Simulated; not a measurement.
Results of a calculation; reference values are marked as such.
Bh4+, 103 electrons, occupied as [Rn] 5f14 6d3. Level of theory: Dirac Kohn-Sham, XLYP, spin-unpolarised, spherical densities, finite nucleus; open shells fill j = l - 1/2 first; Fermi nuclear charge, rms radius 5.97 fm (estimated from 0.836 A^(1/3) + 0.57 fm) (a radial shooting solver on a logarithmic mesh with Libxc functionals).

Unscreened Slater integrals over Kohn-Sham orbitals (eV). Large and small components are both included. Empty in this configuration: 7s1/2.

F0(6d3/2,6d3/2): 13.705
F2(6d3/2,6d3/2): 7.4072
F0(6d3/2,5f7/2): 16.864
F2(6d3/2,5f7/2): 5.4090
G3(6d3/2,5f7/2): 1.9418
G5(6d3/2,5f7/2): 1.5239
F0(6d3/2,6p3/2): 15.281
F2(6d3/2,6p3/2): 7.8716
G1(6d3/2,6p3/2): 9.4255
G3(6d3/2,6p3/2): 5.9260
F0(6d3/2,5f5/2): 16.922
F2(6d3/2,5f5/2): 5.2826
G1(6d3/2,5f5/2): 2.1358
G3(6d3/2,5f5/2): 1.8146
F0(6d3/2,7s1/2): 11.378
G2(6d3/2,7s1/2): 3.8383
F0(5f7/2,5f7/2): 29.308
F2(5f7/2,5f7/2): 14.797
F4(5f7/2,5f7/2): 9.7898
F6(5f7/2,5f7/2): 7.2428
F0(5f7/2,6p3/2): 20.842
F2(5f7/2,6p3/2): 8.3772
G2(5f7/2,6p3/2): 4.2596
G4(5f7/2,6p3/2): 3.3362
F0(5f7/2,5f5/2): 29.678
F2(5f7/2,5f5/2): 14.980
F4(5f7/2,5f5/2): 9.9139
G2(5f7/2,5f5/2): 14.943
G4(5f7/2,5f5/2): 9.8935
G6(5f7/2,5f5/2): 7.3220
F0(5f7/2,7s1/2): 12.854
G3(5f7/2,7s1/2): 0.70833
F0(6p3/2,6p3/2): 17.785
F2(6p3/2,6p3/2): 9.7777
F0(6p3/2,5f5/2): 20.953
F2(6p3/2,5f5/2): 8.2456
G2(6p3/2,5f5/2): 4.0013
G4(6p3/2,5f5/2): 3.1656
F0(6p3/2,7s1/2): 12.073
G1(6p3/2,7s1/2): 1.8857
F0(5f5/2,5f5/2): 30.063
F2(5f5/2,5f5/2): 15.184
F4(5f5/2,5f5/2): 10.056
F0(5f5/2,7s1/2): 12.884
G3(5f5/2,7s1/2): 0.68305
F0(7s1/2,7s1/2): 10.202

Run time: the run behind this took 0.24 s of wall time on one thread (processor not recorded).
